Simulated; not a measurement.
Results of a calculation; reference values are marked as such.
Cf36+, 62 electrons, occupied as [Kr] 4d10 4f14 5s2 (the NIST ground configuration).

Level of theory: Dirac Kohn-Sham, BLYP, spin-unpolarised, spherical densities, finite nucleus; Fermi nuclear charge, rms radius 5.84 fm (estimated from 0.836 A^(1/3) + 0.57 fm) (a radial shooting solver on a logarithmic mesh with Libxc functionals).

Energy parts (eV):
total: -882956.63
kinetic: 1124475.40
electron-nucleus: -2242524.95
Hartree: 248535.23
exchange-correlation: -13442.31

Orbitals (lengths in bohr, moments of r in powers of bohr; r(max) is where P^2 peaks):
orbital  occ.  eigenvalue (eV)       <r^4>    r(max)  small-component weight
1s1/2       2        -136318.8   1.392e-07  0.007213                1.48e-01
2s1/2       2        -27044.13  0.00001821   0.04397                3.53e-02
2p1/2       2        -26216.74  0.00001016   0.03074                3.56e-02
2p3/2       4        -20944.64  0.00002151   0.04048                2.92e-02
3s1/2       2        -7808.959   0.0006422    0.1244                1.23e-02
3p1/2       2        -7423.596   0.0005357    0.1146                1.23e-02
3p3/2       4        -6183.837   0.0009213    0.1337                1.04e-02
3d3/2       4        -5574.967   0.0005710    0.1022                1.03e-02
3d5/2       6        -5332.349   0.0006638    0.1072                9.84e-03
4s1/2       2        -2864.802     0.01215    0.2749                4.66e-03
4p1/2       2        -2685.590     0.01204    0.2698                4.57e-03
4p3/2       4        -2343.407     0.01909    0.3054                3.87e-03
4d3/2       4        -2059.061     0.01867    0.2914                3.67e-03
4d5/2       6        -1996.398     0.02102    0.3012                3.51e-03
4f5/2       6        -1623.740     0.01813    0.2502                3.19e-03
4f7/2       8        -1605.963     0.01912    0.2543                3.12e-03
5s1/2       2        -1407.639      0.1448    0.5384                1.94e-03

The highest occupied level is 5s1/2 at -1407.6 eV. The density falls to 0.001 e/bohr^3 at r = 1.18 bohr. Summed over all electrons, <r^2> = 4.511 bohr^2, which gives a Langevin (diamagnetic) susceptibility term of -3.57 x 10^-6 cm^3/mol.

The calculation behind this needed 0.11 s on one thread (processor not recorded).
